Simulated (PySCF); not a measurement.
**Eu(OCH3)3 at several levels of theory**

Computed with PySCF 2.14.0 (density fitting, no spin-orbit coupling) at the geometry relaxed with r2SCAN:

```xyz
16
Eu(OCH3)3 (singlet in the valence; each metal's 4f electrons, 6 of them, lie in its core potential, out of spins and levels)
Eu    0.0000    0.0000    0.0000
O     2.1021    0.0030    0.0000
C     3.4881   -0.0014    0.0000
H     3.9024    0.5149   -0.8898
H     3.9024    0.5149    0.8898
H     3.9027   -1.0303    0.0000
O    -1.0537    1.8189    0.0000
C    -1.7428    3.0215    0.0000
H    -2.3971    3.1221   -0.8898
H    -2.3971    3.1221    0.8898
H    -1.0591    3.8950    0.0000
O    -1.0484   -1.8220    0.0000
C    -1.7453   -3.0201    0.0000
H    -1.5053   -3.6371   -0.8898
H    -1.5053   -3.6371    0.8898
H    -2.8436   -2.8647    0.0000
```

```
 level                                                          basis    state  HOMO (eV)  gap (eV)  charge on Eu1 (e)  population of f-type functions on Eu1 (polarisation alone where 4f lies in the core)  dipole about the centre of mass (D)  largest force component (eV/Å)
r2SCAN  Eu lcecp-1-SVP with ECP52, O def2-SVP, C def2-SVP, H def2-SVP  singlet      -5.69      3.93               1.21                                                                                  0.09                                 0.00                            0.03
  BLYP                                                       the same  singlet      -5.27      3.06               0.99                                                                                  0.09                                 0.00                            0.30
  PBE0                                                       the same  singlet      -6.92      5.45               1.25                                                                                  0.10                                 0.00                            0.25
   PBE                                                       the same  singlet      -5.39      3.20               1.02                                                                                  0.10                                 0.00                            0.27
revPBE                                                       the same  singlet      -5.34      3.27               1.06                                                                                  0.10                                 0.00                            0.30
```

In the lcecp rows the 4f levels are missing from HOMO and gap, and the state counts the valence alone.

Charges are Mulliken's, which hang on the basis. The relaxation used the grid (50, 194), these runs (75, 302) or, all-electron (x2c bases, spin-free X2C Hamiltonian), (99, 590).

Q: What does r2SCAN with Eu lcecp-1-TZVP with ECP52, O def2-TZVP, C def2-TZVP, H def2-TZVP give here?

A: state singlet, HOMO (eV) -5.85, gap (eV) 4.05, charge on Eu1 (e) 1.60, population of f-type functions on Eu1 (polarisation alone where 4f lies in the core) 0.10, dipole about the centre of mass (D) 0.00, largest force component (eV/Å) 0.58. Time: 43 s on 4 threads of Arm Neoverse V2, on a shared host, from free ions and atoms.

In the first row's basis the gap widens with exact exchange: 3.1 to 3.9 eV for BLYP, PBE, revPBE, r2SCAN (none); 5.4 eV for PBE0 (a fixed share).

No frequency check is given that shows the relaxed geometry to be a minimum. An lcecp potential fixes the number of 4f electrons, so in runs with it no electron can move into or out of that shell.
